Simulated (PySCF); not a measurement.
C₂H₄BBrO (SMILES C=CB(O)Br), singlet, geometry from GFN2-xTB, atoms displaced at random by about 0.03 Å a coordinate.

PySCF was given this input:
```python
from pyscf import gto, scf, dft

mol = gto.M(
    atom='''
B     0.617006    0.141071   -0.088216
Br   -1.183572    0.030274    0.596276
C     0.968076   -0.731706   -1.383940
C     2.136153   -0.733263   -1.977332
H     0.103701   -1.333519   -1.800271
H     2.383281   -1.339916   -2.811011
H     2.961537   -0.174395   -1.605873
O     1.557900    0.914458    0.499781
H     1.347426    1.533972    1.189365
''',
    basis='sto-3g',
    charge=0,
    spin=0,
    verbose=4,
)

mf = dft.RKS(mol)
mf.xc = 'r2scan'
mf.kernel()
g = mf.nuc_grad_method()
grad = g.kernel()
```

What does this run give for the number of basis functions, Mulliken (on the basis functions themselves) charges in atom order, total energy, nuclear repulsion energy, dipole moment?


- number of basis functions = 42
- Mulliken (on the basis functions themselves) charges in atom order = B1 0.24, Br2 -0.11, C3 -0.16, C4 -0.17, H5 0.07, H6 0.09, H7 0.09, O8 -0.30, H9 0.26
- total energy = -2722.4612 Eh
- nuclear repulsion energy = 274.9944 Eh
- dipole moment = 1.79 D
